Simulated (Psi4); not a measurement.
The Psi4 input:
```
memory 2 GB

molecule mol {
0 2
O    -0.004073    0.072020    1.177792
C     0.015234    1.111495    0.364397
C    -0.017204   -1.024409    0.385746
C     0.015903    0.776725   -0.944358
C    -0.005819   -0.651630   -0.923541
H    -0.033807   -1.981462    0.866997
H     0.029378    1.419638   -1.797265
H    -0.011668   -1.287424   -1.785535
}

set {
  basis sto-3g
  reference uks
}

energy('svwn')
print_variables()
```

**Question.** What does this run give for the total energy, dipole moment, nuclear repulsion energy, number of basis functions?

**Answer.** 
- total energy = -225.1219 Eh
- dipole moment = 0.63 D
- nuclear repulsion energy = 153.5274 Eh
- number of basis functions = 28

These values belong to the state on which the SCF converged, which isn't shown to be the lowest.
